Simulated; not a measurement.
Consider the isomerisation: `[SiH3]/C=C\CCl` → `C[Si@H]1C[C@H]1Cl`.

Computed with an electronic-structure code on PBE0-D4/def2-TZVP structures; ΔE is electronic, products minus reactants. CCSD(T)/CBS is the MP2 limit (def2-TZVPP, def2-QZVPP) plus CCSD(T) − MP2 in def2-TZVPP, frozen cores. Functionals use def2-TZVPP. Each species was taken in one conformer, which may not be the lowest.

Is it downhill or uphill in electronic energy at CCSD(T)/CBS, and by how much? (An estimate is asked.)

Computed: Nearly level: ΔE = -1.4 kJ/mol.

What do these levels give: PBE-D4, ωB97M-V, MP2/def2-TZVPP, MP2/def2-QZVPP, SCS-MP2/def2-QZVPP, CCSD/CBS(def2)? (An estimate is asked.)

Computed: PBE-D4 -15.8, ωB97M-V -11.3, MP2/def2-TZVPP -10.4, MP2/def2-QZVPP -12.6, SCS-MP2/def2-QZVPP 1.4, CCSD/CBS(def2) 0.2 kJ/mol.

Largest T1 diagnostic among the species: 0.011.

In def2-TZVPP, CCSD(T) changes the Hartree–Fock value by −30.7 kJ/mol (the triples alone add −1.6 kJ/mol) and MP2 changes it by −43.3 kJ/mol.

Wall-clock times of runs on species here (12 atoms): PBE-D4/def2-TZVPP single point (2 runs), 2.8 to 3.6 s each; CCSD(T)/def2-TZVPP single point (2 runs), 3.2 to 3.3 min each. They ran on 4 threads of Arm Neoverse V1 or Arm Neoverse V2. The hosts were shared, so the times are rough. The program was a development build.
